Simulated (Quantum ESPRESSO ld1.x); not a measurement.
Results of a calculation; reference values are marked as such.
Md LXXVI, configuration [Ar] 3d8 (the NIST ground configuration). Code: ld1.x of Quantum ESPRESSO 7.5. Model: Dirac Kohn-Sham, relativistic LDA (MacDonald-Vosko exchange, VWN5 correlation), spin-unpolarised, spherical densities, point nucleus; open shells fill j = l - 1/2 first.

Unscreened Slater integrals over Kohn-Sham orbitals (cm^-1). Large and small components are both included.

F0(3d5/2,3d5/2): 1656200
F2(3d5/2,3d5/2): 856430
F4(3d5/2,3d5/2): 554080
F0(3d5/2,3d3/2): 1692800
F2(3d5/2,3d3/2): 866630
G2(3d5/2,3d3/2): 833410
G4(3d5/2,3d3/2): 538680
F0(3d5/2,3p3/2): 1536700
F2(3d5/2,3p3/2): 730420
G1(3d5/2,3p3/2): 757830
G3(3d5/2,3p3/2): 511640
F0(3d5/2,3p1/2): 1664900
G3(3d5/2,3p1/2): 601100
F0(3d3/2,3d3/2): 1733100
F2(3d3/2,3d3/2): 881200
F0(3d3/2,3p3/2): 1565800
F2(3d3/2,3p3/2): 725250
G1(3d3/2,3p3/2): 728880
G3(3d3/2,3p3/2): 491660
F0(3d3/2,3p1/2): 1703200
G1(3d3/2,3p1/2): 948290
F0(3p3/2,3p3/2): 1470000
F2(3p3/2,3p3/2): 723660
F0(3p3/2,3p1/2): 1572800
G2(3p3/2,3p1/2): 699240
F0(3p1/2,3p1/2): 1713500

Time and hardware: the calculation behind this took 0.66 s of wall time on one thread of Intel Xeon at 2.6 GHz. The host was shared, so the time is rough.
